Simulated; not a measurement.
Species: Rn3+. Configuration: [Hg] 6p3 (the NIST ground configuration). Method: scalar-relativistic Kohn-Sham, PBE, spin-unpolarised, spherical densities, finite nucleus; Fermi nuclear charge, rms radius 5.6915 fm; computed with a radial shooting solver on a logarithmic mesh with Libxc functionals.

Normalised radial functions P(r) = r R(r), r in bohr:

r	5d	6p	5f
0.001282	0.0000	0.0022	0.0000
0.001505	0.0000	0.0028	0.0000
0.001766	0.0001	0.0036	0.0000
0.002056	0.0001	0.0046	0.0000
0.002412	0.0002	0.0060	0.0000
0.002831	0.0003	0.0077	0.0000
0.003295	0.0004	0.0098	0.0000
0.003867	0.0006	0.0127	0.0000
0.004502	0.0009	0.0160	0.0000
0.005283	0.0013	0.0205	0.0000
0.0062	0.0021	0.0261	0.0000
0.007218	0.0031	0.0326	0.0000
0.00847	0.0046	0.0409	0.0000
0.00994	0.0070	0.0508	0.0000
0.01157	0.0103	0.0618	0.0001
0.01358	0.0153	0.0750	0.0001
0.01594	0.0227	0.0895	0.0002
0.01855	0.0326	0.1036	0.0004
0.02177	0.0472	0.1179	0.0007
0.02555	0.0673	0.1296	0.0012
0.02974	0.0928	0.1359	0.0020
0.0349	0.1276	0.1346	0.0033
0.04096	0.1712	0.1218	0.0055
0.04768	0.2203	0.0961	0.0088
0.05596	0.2775	0.0535	0.0142
0.06566	0.3346	-0.0037	0.0224
0.07644	0.3801	-0.0663	0.0336
0.08971	0.4058	-0.1303	0.0500
0.1044	0.3946	-0.1752	0.0709
0.1226	0.3307	-0.1891	0.0986
0.1438	0.2041	-0.1550	0.1315
0.1674	0.0296	-0.0755	0.1651
0.1965	-0.1894	0.0445	0.1987
0.2306	-0.4022	0.1697	0.2240
0.2684	-0.5472	0.2530	0.2334
0.315	-0.5866	0.2636	0.2209
0.3696	-0.4761	0.1756	0.1801
0.4303	-0.2344	0.0146	0.1141
0.505	0.1226	-0.1878	0.0190
0.5926	0.5109	-0.3537	-0.0951
0.6899	0.8314	-0.4163	-0.2113
0.8096	1.0499	-0.3459	-0.3306
0.9501	1.1120	-0.1425	-0.4360
1.106	1.0348	0.1283	-0.5164
1.298	0.8539	0.4245	-0.5774
1.523	0.6293	0.6616	-0.6141
1.773	0.4238	0.7865	-0.6271
2.081	0.2484	0.7954	-0.6168
2.422	0.1318	0.7010	-0.5823
2.843	0.0582	0.5349	-0.5210
3.336	0.0215	0.3542	-0.4394
3.884	0.0069	0.2079	-0.3494
4.558	0.0017	0.1000	-0.2498
5.348	0.0003	0.0393	-0.1583
6.226	0.0000	0.0130	-0.0902
7.307	0.0000	0.0032	-0.0427
8.575	0.0000	0.0006	-0.0168
9.982	0.0000	0.0001	-0.0057
11.71	0.0000	0.0000	-0.0014

5d: eigenvalue -77.384 eV, 2 radial nodes at r = 0.171, 0.480 bohr, <r> = 1.07 bohr, 90 % of the charge inside 1.58 bohr. 6p: eigenvalue -34.585 eV, 4 radial nodes at r = 0.0650, 0.186, 0.435, 1.03 bohr, <r> = 2.16 bohr, 90 % of the charge inside 3.10 bohr. 5f (empty): eigenvalue -14.718 eV, 1 radial node at r = 0.519 bohr, <r> = 2.44 bohr, 90 % of the charge inside 3.99 bohr.

Cost: the run behind this needed 0.23 s (wall time) on one thread (processor not recorded).
